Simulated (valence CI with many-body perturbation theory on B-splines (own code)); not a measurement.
Which ion has this spectrum?

A relativistic CI+MBPT calculation for an atom or ion with 13 electrons gives these levels (Ry):

```
  J  Parity       E     g
1/2     odd    0.00  0.63
1/2    even   21.01  2.00
3/2     odd  125.76  1.31
3/2    even  143.14  1.58
5/2    even  145.23  1.31
3/2    even  146.82  0.96
1/2    even  148.56  1.29
3/2    even  152.15  0.84
3/2     odd  165.91  0.60
5/2     odd  168.17  0.99
3/2     odd  168.29  1.15
1/2     odd  171.39  0.41
3/2     odd  172.96  1.25
5/2    even  175.59  1.18
```

The energies are calculated, and their last digits are not significant.

Which is it?
A. No89+
B. Es86+
C. Rf91+
D. Md88+

D. Md88+, ground level (3s^2 3p1/2) J=1/2.

Cost: a run of the calculation behind this needed 65 s of wall time on one thread of Arm Neoverse V1. The host was shared with other jobs.
